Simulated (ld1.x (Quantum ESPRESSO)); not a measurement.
# Cutoff test, gadolinium, TM

ld1.x (Quantum ESPRESSO) 7.5 input, shortened:

```
&input
   title='Gd', zed=64., rel=1, dft='PBESOL', iswitch=3,
   config='[Xe] 4f6.5 5d1.5 6s2 6p0'
 /
 &inputp
   pseudotype=2, tm=.true., lloc=2,
   nlcc=.false.
 /
4
6S  1  0   2.00   0.00  2.95  2.95  0.0
6P  2  1   0.00   0.00  3.75  3.75  0.0
4F  4  3   6.50   0.00  0.95  0.95  0.0
5D  3  2   1.50   0.00  2.55  2.55  0.0
 &test
   configts(1)='4f6.5 5d1.5 6s2 6p0'
 /
```

The pseudo-atom Hamiltonian at the reference potential is diagonalised in spherical Bessel functions j_l(qr) that vanish at 20 bohr, with q² up to the cutoff. All-electron valence levels (Ry): 6s -0.3166, 6p -0.0987, 4f -0.8765, 5d -0.2265.

Question: How do the lowest levels (Ry) of each channel move with the cutoff, and are there ghosts?

Answer:

| cutoff (Ry) | s #1 | s #2 | s #3 | p #1 | p #2 | f #1 | d #1 | Σ f·Δε (mRy) |
| --- | --- | --- | --- | --- | --- | --- | --- | --- |
| 8 | -1.8903 | -0.3157 | 0.0033 | -0.0987 | 0.0371 | 0.0994 | -0.1596 | 6443.5 |
| 25 | -2.1526 | -0.3166 | 0.0032 | -0.2905 | -0.0987 | 0.0994 | -0.2264 | 6341.4 |
| 50 | -2.1530 | -0.3166 | 0.0032 | -0.2907 | -0.0987 | 0.0994 | -0.2265 | 6341.3 |
| 100 | -2.1530 | -0.3166 | 0.0032 | -0.2907 | -0.0987 | 0.0994 | -0.2265 | 6341.3 |
| 180 | -2.1530 | -0.3166 | 0.0032 | -0.2907 | -0.0987 | 0.0018 | -0.2265 | 5706.9 |
| 400 | -2.1530 | -0.3166 | 0.0032 | -0.2907 | -0.0987 | -0.8762 | -0.2265 | 0.0 |

Result: ghost states, extra bound levels that the all-electron valence spectrum of the same l lacks: s at -29.3 eV, p at -4.0 eV (a true bound ghost makes a file unfit for plane-wave use); 10 mRy is reached at over 300 Ry and 1 mRy at over 300 Ry.

Its largest configuration-test error is -438 meV.

Cost: the run behind this took 4.4 s (wall time) on one thread (processor not recorded).
